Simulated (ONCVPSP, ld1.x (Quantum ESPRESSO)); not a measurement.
Pseudopotentials across the periodic table

Generated with ld1.x 7.5 (TM, RRKJ, ultrasoft, PAW), atompaw 4.2 or ONCVPSP 4.0.1. The cutoff is in Ry: for ld1.x and atompaw files where the sum of valence levels is converged to 10 mRy in a Bessel basis, for ONCV files where the hardest occupied wave has 1 mHa per electron of residual kinetic energy. The error is the largest all-electron minus pseudo excitation energy over each file’s own four to seven test configurations (ionisations up to +4, promotions, holes and added fractions of an electron), all of which were solved. The labels leave out finer settings (local radius, basis sizes, second energies), which also bear on the numbers. Spin-polarised tests are not counted. The rows are a selection from randomly drawn settings: files with unsolved tests, undetermined cutoffs or missed reference levels are left out.

A true bound ghost makes a file unfit for plane-wave use even where its test errors are small: the radial tests pick states by their node count and pass the ghost by.

| element | potential | cutoff (Ry) | largest error (meV) | bound ghosts |
| --- | --- | --- | --- | --- |
| B | PAW, PBE, scalar-relativistic, rc 1.30/3.95 (sp), local smoothed, core correction yes, reference 2s2 2p1 | 15 | -4.7 | none |
| Sr | ONCV, PBE, scalar-relativistic, rc 2.00/1.95/1.85 (spd), local smoothed, core correction yes, reference 4s2 4p6 5s2, qcut 5.3/7/5.7, projectors 2/1/2 | 27 | -42 | none |
| Rh | ONCV, PBE, scalar-relativistic, rc 1.45/1.45/1.70 (spd), local smoothed, core correction yes, reference 4s2 4p6 4d8 5s1, qcut 9.1/8.3/7.3, projectors 2/3/2 | 58 | -3.2 | none |
| Os | ONCV, BLYP, scalar-relativistic, rc 1.50/1.55/2.15 (spd), local smoothed, core correction yes, reference 5s2 5p6 5d6 6s1 6p1, qcut 8.7/7.3/6.5, projectors 2/2/2 | 54 | -5.9 | none |
| Ir | ONCV, revPBE, fully relativistic, rc 1.70/1.20/2.35 (spd), local smoothed, core correction yes, reference 5s2 5p6 5d7 6s1.5, qcut 7.4/5.7/5.7, projectors 2/1/3 | 187 | +126 | none |
| Lr | ONCV, PBE, non-relativistic, rc 2.00/3.15/3.10/1.15 (spdf), local f, core correction no, reference 5f14 6s2 6p6 7s2 7p1, qcut 4.5/4.5/3.3/14.1, projectors 2/2/2/0 | 161 | -5.4 | s, p, d |

(1) Fill in the row for P: PAW, LDA (PZ), scalar-relativistic, rc 1.75/1.55/1.25 (spd), local smoothed, core correction yes, reference 3s2 3p3.

(2) Fill in the row for Hf: ONCV, PBEsol, scalar-relativistic, rc 1.70/1.60/2.15 (spd), local smoothed, core correction no, reference 5s2 5p6 5d2, qcut 7/7.7/4.2, projectors 2/2/2.

Results:

(1) cutoff 10 Ry, largest error -152 meV, bound ghosts: none.

(2) cutoff 41 Ry, largest error +45 meV, bound ghosts: none.

Time and hardware: 8 timed runs behind this took 3.5 to 6.9 s of wall time each (median 4.7 s), on one thread (processor not recorded).
